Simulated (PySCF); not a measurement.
# MgAt⁺: from constants to spectrum

RHF-CCSD(T) constants of MgAt⁺, ¹Σ⁺ (singlet), closed shell (PySCF, scalar-relativistic core potentials, basis sets Mg cc-pVDZ, At cc-pVDZ-PP with ECP60; masses 23.9850 and 209.9871 u):

| Item | Value |
| --- | --- |
| ωe | 348.1 cm⁻¹ |
| ωexe | 1.21 cm⁻¹ |
| Be | 0.11818 cm⁻¹ |
| αe | 0.000513 cm⁻¹ |
| D (centrifugal) | 5.45e-08 cm⁻¹ |

Q: Give the vibrational terms G(v) and spacings up to v = 6.

A: G(v) = ωe(v+½) − ωexe(v+½)².

| v | G(v) (cm⁻¹) | G(v) − G(v−1) | Bv (cm⁻¹) |
| --- | --- | --- | --- |
| 0 | 173.7 |  | 0.1179 |
| 1 | 519.4 | 345.7 | 0.1174 |
| 2 | 862.7 | 343.3 | 0.1169 |
| 3 | 1203.5 | 340.8 | 0.1164 |
| 4 | 1541.9 | 338.4 | 0.1159 |
| 5 | 1877.9 | 336.0 | 0.1154 |
| 6 | 2211.5 | 333.6 | 0.1148 |

Correlated steps freeze 5 core orbitals. These are scalar-relativistic numbers at best; spin–orbit coupling would shift them, the dissociation energy most.
